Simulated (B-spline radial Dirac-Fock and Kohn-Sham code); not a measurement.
## Form factor and incoherent scattering function of Ac⁴³⁺

System: Ac⁴³⁺, [Kr] 4d10.

These are calculated numbers from a radial atomic solver; the model is relativistic Hartree-Fock (Dirac-Fock) wave functions, averaged over the configuration. f₀ is the Fourier transform of the spherical electron density, S the Waller-Hartree incoherent function, and s = sin θ/λ. The electron scattering factor follows from the Mott-Bethe formula f_e = 0.023934 Å⁻¹·(Z − f₀)/s².

| s (Å⁻¹) | f₀ | S | f_e (Å) |
| --- | --- | --- | --- |
| 0 | 46.000 | 0.000 | – |
| 0.05 | 45.949 | 0.041 | 412.151 |
| 0.1 | 45.798 | 0.164 | 103.401 |
| 0.15 | 45.546 | 0.367 | 46.223 |
| 0.2 | 45.199 | 0.647 | 26.209 |
| 0.25 | 44.757 | 0.998 | 16.942 |
| 0.3 | 44.227 | 1.415 | 11.907 |
| 0.35 | 43.614 | 1.892 | 8.868 |
| 0.4 | 42.923 | 2.421 | 6.893 |
| 0.45 | 42.161 | 2.996 | 5.536 |
| 0.5 | 41.336 | 3.609 | 4.563 |
| 0.6 | 39.524 | 4.919 | 3.289 |
| 0.7 | 37.552 | 6.299 | 2.513 |
| 0.8 | 35.482 | 7.702 | 2.001 |
| 0.9 | 33.376 | 9.096 | 1.644 |
| 1 | 31.290 | 10.460 | 1.381 |
| 1.1 | 29.270 | 11.783 | 1.181 |
| 1.2 | 27.354 | 13.061 | 1.025 |
| 1.4 | 23.934 | 15.485 | 0.795 |
| 1.6 | 21.137 | 17.752 | 0.634 |
| 1.8 | 18.942 | 19.866 | 0.518 |
| 2 | 17.247 | 21.816 | 0.429 |
| 2.5 | 14.351 | 25.890 | 0.286 |
| 3 | 12.169 | 28.911 | 0.204 |
| 3.5 | 10.151 | 31.219 | 0.154 |
| 4 | 8.377 | 33.090 | 0.121 |
| 5 | 6.012 | 36.011 | 0.079 |
| 6 | 4.895 | 38.186 | 0.056 |

f₀ starts at the number of electrons, 46, and has fallen to half at s ≈ 1.47 Å⁻¹. The sum of ⟨r²⟩ over the electrons is 2.757 bohr². For an ion f_e diverges as s goes to zero, because of the net charge.
